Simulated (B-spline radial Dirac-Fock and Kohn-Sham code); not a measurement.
Magnetic form factor of the 4d shell of Pu⁵⁷⁺

System: plutonium as Pu⁵⁷⁺, [Kr] 4d1.

Level of theory: configuration-average Dirac-Fock orbitals; a B-spline atomic structure program. ⟨j_K⟩ is the integral of the 4d radial density with the spherical Bessel function j_K(4πsr), s = sin θ/λ.

```csv
s (Å⁻¹),⟨j0⟩,⟨j2⟩,⟨j4⟩
0,1.0000,0.0000,0.0000
0.05,0.9982,0.0007,0.0000
0.1,0.9927,0.0029,0.0000
0.15,0.9837,0.0065,0.0000
0.2,0.9712,0.0115,0.0000
0.25,0.9553,0.0177,0.0001
0.3,0.9362,0.0252,0.0002
0.35,0.9141,0.0338,0.0004
0.4,0.8891,0.0434,0.0007
0.45,0.8615,0.0539,0.0011
0.5,0.8315,0.0651,0.0017
0.6,0.7655,0.0892,0.0033
0.7,0.6933,0.1144,0.0059
0.8,0.6173,0.1397,0.0095
0.9,0.5398,0.1636,0.0143
1,0.4629,0.1853,0.0203
1.1,0.3886,0.2039,0.0276
1.2,0.3187,0.2186,0.0359
1.4,0.1971,0.2348,0.0552
1.6,0.1045,0.2331,0.0762
```

Radial moments of the shell: ⟨r²⟩ = 0.09896, ⟨r⁴⟩ = 0.01423, ⟨r⁶⟩ = 0.002659 in powers of bohr.

Values without a named source are computed, but for edge energies of neutral atoms, which are taken from tables.
